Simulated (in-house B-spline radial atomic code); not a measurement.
# Ra V (Ra4+): [Xe] 4f14 5d10 6s2 (6p1/2)2 (6p3/2)1 (7f5/2)1 (an excited or competing configuration)

Method: Dirac-Hartree-Fock, average of the jj configuration, Fermi nucleus of rms radius 5.7211 fm. Calculated with a radial B-spline atomic code at the basis-set limit.

Z_r = [3n² - l(l+1)]/(2<r>); Z_e = n√(-2ε); the last column is Slater's effective charge. Values are occupation-weighted means over j. An effective charge above Z reflects the relativistic contraction of the inner shells.

```
shell  electrons   ε (eV)  <r> (bohr)     Z_r    Z_e  Slater
   1s          2  -104690     0.01457  102.99  87.72   87.70
   2s          2   -19438     0.06043   99.28  75.60   83.85
   2p          6   -16635     0.05571   89.75  69.93   83.85
   3s          2  -4934.9       0.157   85.98  57.13   76.75
   3p          6  -4123.6      0.1596   78.31  52.23   76.75
   3d         10  -3259.3      0.1464   71.73  46.43   66.85
   4s          2  -1288.4      0.3434   69.88  38.92   60.25
   4p          6    -1015      0.3658   62.88  34.55   60.25
   4d         10  -689.26      0.3831   54.81  28.47   48.85
   4f         14  -349.53      0.3872   46.49  20.27   37.45
   5s          2  -316.86      0.7371   50.88  24.13   30.35
   5p          6  -231.38      0.8243   44.28  20.62   30.35
   5d         10  -125.75      0.9885   34.90  15.20   16.85
   6s          2  -83.622       1.624   33.25  14.87   11.30
   6p          3  -64.403       1.844   28.74  13.05   11.30
   7f          1  -11.726       7.539    8.95   6.50    5.00
```

The least bound orbital is 7f5/2 at -11.73 eV, and it is also the most diffuse (<r> = 7.539 bohr).

For the 1s electron the small component carries 11.5 % of the norm, the zero-frequency Breit interaction raises the level by 437.6 eV, self-energy by 293 eV, and vacuum polarisation lowers it by 68.55 eV.

Run time: the calculation behind this took 1.3 s of wall time on one thread (processor not recorded).
